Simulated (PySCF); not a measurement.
# A survey of 17O NMR shifts

Computed data (PySCF 2.14): structure optimised with GFN2-xTB, σ from GIAO-PBE0/pcSseg-1. No solvent, no relativistic terms, rapidly exchanging positions averaged, one conformer.

Shieldings were converted by a linear fit to measured shifts: 17O: δ = 266.70 − 0.911σ (rms 10.7 ppm, 155 shifts, 12.2 ppm with the 3 outliers that the fit left out vs liquid water, solution or neat liquid). A few per cent of atoms miss by over 2 rms, more outside the fitted compound classes.

(1) Give the 17O shifts of `CC[C@@H]1C[P@@]1(=O)C(C)C`, `NC(=O)C#CCC=O`.

(2) Order these by 17O shift, lowest first.
A. CC(C)P1(=O)[C@@H](C)[C@@H]1C
B. C/C=C\[P@@H](=O)CCCC
C. CCC[P@@]1(=O)CC[C@H]1C
D. C#CC1=C(F)C(=O)CC[C@H]1F

## Answers

(1) 
| compound | environment | δ (ppm) |
| --- | --- | --- |
| CC[C@@H]1C[P@@]1(=O)C(C)C | P=O oxygen | -32.0 |
| [NH2:1][C:2](=[O:3])[C:4]#[C:5][CH2:6][CH:7]=[O:8] | O8: aldehyde oxygen | 598.6 |
| [NH2:1][C:2](=[O:3])[C:4]#[C:5][CH2:6][CH:7]=[O:8] | O3: amide-type carbonyl oxygen | 353.4 |

(2) A (-21.3 ppm, P=O oxygen), B (14.0 ppm, P=O oxygen), C (90.6 ppm, P=O oxygen), D (592.0 ppm, ketone oxygen).

In solution the two oxygens of a carboxylic acid give one averaged line by proton exchange, and hydrogen bonding shields acid and N–H amide carbonyl oxygens by tens of ppm; neither is in these numbers.

Time and hardware: 6 timed runs behind this (PBE0/pcSseg-1 NMR shielding; inputs of 13 to 24 atoms) took 23 s to 3.4 min of wall time each (median 70 s), on one thread of Arm Neoverse V1 or Arm Neoverse V2 (where recorded). Some hosts were shared with other jobs, which can slow a run.
